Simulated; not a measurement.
The molybdenum ion Mo+, 41 electrons, occupied as [Kr] 4d5. Calculated with a radial shooting solver on a logarithmic mesh with Libxc functionals: scalar-relativistic Kohn-Sham, PBEsol, spin-polarised, spherical densities, finite nucleus; open shells are filled with parallel spins first (spin-orbit coupling, left out, can overturn this in heavy ions); Fermi nuclear charge, rms radius 4.4091 fm.

Normalised radial functions P(r) = r R(r), r in bohr:

```
   r/bohr * 3d down, o 4s up, + 4d down (the largest magnitude, 1.56, reaches the edge; | marks zero, & curves that meet)
 0.004741                             & o
 0.005432                             & o
 0.006223                             &  o
  0.00713                             &  o
 0.008234                             &  o
 0.009433                             &  o
  0.01081                             &   o
  0.01238                             &   o
  0.01419                             &   o
  0.01638                             &   o
  0.01877                             &   o
   0.0215                             &   o
  0.02464                             &  o
  0.02823                             &  o
   0.0326                             +*o
  0.03735                             +&
  0.04279                             &*
  0.04902                            o+ *
  0.05616                           o |+*
  0.06486                         o   |+ *
  0.07431                        o    |+   *
  0.08514                       o     | +   *
  0.09754                      o      | +     *
   0.1117                       o     |  +      *
    0.128                       o     |  +        *
   0.1479                         o   |   +          *
   0.1694                            o|    +            *
   0.1941                             | o  +               *
   0.2223                             |    o+                 *
   0.2547                             |     + o                 *
   0.2942                             |     +   o                *
   0.3371                             |    +    o                *
   0.3862                             |   +    o                *
   0.4424                             |  + o                  *
   0.5069                             |&                   *
   0.5854                        o  + |                *
   0.6707                  o     +    |             *
   0.7684              o       +      |         *
   0.8803           o        +        |      *
    1.009          o       +          |   *
    1.165           o    +            | *
    1.334              o +            |*
    1.529                +o           |*
    1.752                 +   o       *
    2.007                  +     o    *
    2.299                   +      o  *
    2.655                     +     o *
    3.042                       +    o*
    3.485                        +    &
    3.993                         +   &
    4.574                           + &
    5.283                           + &
    6.053                            +&
    6.934                            +&
```

3d down: eigenvalue -226.83 eV, 0 radial nodes, <r> = 0.415 bohr, 90 % of the charge inside 0.664 bohr. 4s up: eigenvalue -71.774 eV, 3 radial nodes at r = 0.0446, 0.180, 0.514 bohr, <r> = 1.11 bohr, 90 % of the charge inside 1.62 bohr. 4d down (empty): eigenvalue -8.086 eV, 1 radial node at r = 0.526 bohr, <r> = 1.92 bohr, 90 % of the charge inside 3.14 bohr.

Timing: the calculation behind this needed 0.17 s of wall time on one thread (processor not recorded).
